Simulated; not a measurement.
Calculated with an electronic-structure code (gas phase, PBE0-D4/def2-TZVP geometries, no zero-point term in ΔE). CBS: MP2 limit from def2 TZ/QZ plus the TZ coupled-cluster correction, frozen cores. This one scheme is used for every species. DFT in def2-TZVPP. One conformer a species, not always the lowest.

Consider the formal exchange of groups at a C–N bond: `BN(C(C)C)[SiH](C)C` + `[NH2][AlH2]` → `C[CH](C)[AlH][NH2]` + `BN[SiH](C)C`.

`BN(C(C)C)[SiH](C)C`:

Cartesian coordinates in Å:
```
B -0.038 2.192 0.232
N 0.065 0.812 0.056
C -1.058 -0.098 0.362
C -1.419 -0.054 1.837
C -2.255 0.186 -0.529
Si 1.532 0.048 -0.537
C 2.197 -1.139 0.745
C 1.178 -0.862 -2.132
H 0.904 2.884 -0.030
H -1.053 2.684 0.641
H -0.720 -1.118 0.139
H -1.775 0.941 2.113
H -0.550 -0.290 2.456
H -2.209 -0.775 2.061
H -3.057 -0.532 -0.337
H -1.979 0.119 -1.584
H -2.643 1.189 -0.341
H 2.516 1.132 -0.782
H 3.113 -1.615 0.384
H 1.482 -1.932 0.977
H 2.435 -0.614 1.673
H 0.433 -1.651 -1.995
H 0.809 -0.176 -2.897
H 2.090 -1.332 -2.511
```

`[NH2][AlH2]`:

Z-matrix (Å, degrees):
```
N
Al 1 1.766
H 1 1.007 2 124.9
H 1 1.007 2 124.9 3 180.0
H 2 1.583 1 117.9 3 -180.0
H 2 1.583 1 117.9 3 0.0
```

`C[CH](C)[AlH][NH2]`:

Cartesian coordinates in Å:
```
C 0.853 0.394 1.201
C 0.138 -0.649 0.345
C -1.179 -1.086 0.992
Al -0.133 -0.075 -1.518
N 0.503 1.487 -2.055
H 0.265 1.314 1.285
H 1.021 0.030 2.222
H 1.828 0.669 0.790
H 0.783 -1.539 0.289
H -1.874 -0.246 1.097
H -1.691 -1.859 0.411
H -1.016 -1.489 1.999
H -0.917 -0.944 -2.595
H 0.405 1.857 -2.987
H 1.012 2.136 -1.476
```

`BN[SiH](C)C`:

Cartesian coordinates in Å:
```
B -1.285 -1.780 0.788
N -0.947 -0.443 1.007
Si 0.386 0.484 0.340
C -0.284 1.898 -0.677
C 1.489 -0.625 -0.666
H -0.609 -2.450 0.060
H -2.249 -2.245 1.329
H -1.556 0.066 1.634
H 1.149 1.056 1.489
H 0.528 2.528 -1.049
H -0.848 1.525 -1.536
H -0.950 2.531 -0.085
H 0.957 -1.048 -1.520
H 2.337 -0.047 -1.045
H 1.881 -1.450 -0.068
```

| level | ΔE (kJ/mol) | difference from CCSD(T)/CBS |
| --- | --- | --- |
| LDA (SPW92) | -29.7 | 4.8 |
| B97M-V | -28.7 | 5.8 |
| PBE0-D4 | -38.0 | -3.5 |
| CAM-B3LYP-D4 | -34.0 | 0.5 |
| ωB97M-V | -36.1 | -1.6 |
| PBE-QIDH | -38.5 | -4.0 |
| PBE | -48.4 | -13.9 |
| r2SCANh | -43.6 | -9.1 |
| BHLYP | -45.4 | -10.9 |
| RPA@PBE/def2-TZVPP | -26.6 | 7.9 |
| MP2/def2-SVP | -21.0 | 13.5 |
| MP2/def2-TZVPP | -32.1 | 2.4 |
| SCS-MP2/def2-TZVPP | -32.4 | 2.1 |
| HF/def2-QZVPP | -43.6 | -9.1 |
| MP2/def2-QZVPP | -33.8 | 0.7 |
| CCSD/CBS(def2) | -37.3 | -2.8 |
| CCSD(T)/CBS | -34.5 | 0 |

Largest T1 diagnostic among the species: 0.011.

Leaving LDA and LC-ωPBE aside and taking each functional with its dispersion term where it has one, the values, not all of them listed here, spread over 13.9 kJ/mol, from B2PLYP to B97M-V. LDA lies +18.8 kJ/mol from PBE without D4. At CCSD(T), def2-SVP lies +15.8 kJ/mol from the extrapolated value and def2-TZVPP +3.1 kJ/mol.

CCSD(T)/CBS has its own doubt, a few kJ/mol and more with outer-core shells, so smaller differences from it don't rank the levels.

Wall-clock times of runs on species here (6 to 24 atoms): PBE0-D4/def2-TZVPP single point (4 runs), 1.5 to 7 s each on 2 to 4 threads, plus one NVIDIA H100 GPU for 2 of the runs; CAM-B3LYP-D4/def2-TZVPP single point (4 runs), 1.6 to 13 s each on 2 to 4 threads, plus one NVIDIA H100 GPU for 2 of the runs; B3LYP-D4/def2-TZVPP single point (4 runs), 2.9 to 9 s each on 2 to 4 threads, plus one NVIDIA H100 GPU for 2 of the runs; MP2/def2-QZVPP single point (3 runs), 7.5 to 29 s each on 2 to 4 threads, plus one NVIDIA H100 GPU for 2 of the runs; CCSD(T)/def2-TZVPP single point (4 runs), 8 s to 12 min each on 2 to 4 threads, plus one NVIDIA H100 GPU for 2 of the runs; PBE0-D4/def2-TZVP vibrational analysis (3 runs), 46 s to 3.4 min each on 2 to 4 threads, plus one NVIDIA H100 GPU for one of the runs. They ran on AMD EPYC 7R13 or Arm Neoverse V2 (where recorded). Some hosts and some GPUs were shared, so the times are rough. The program was a development build.
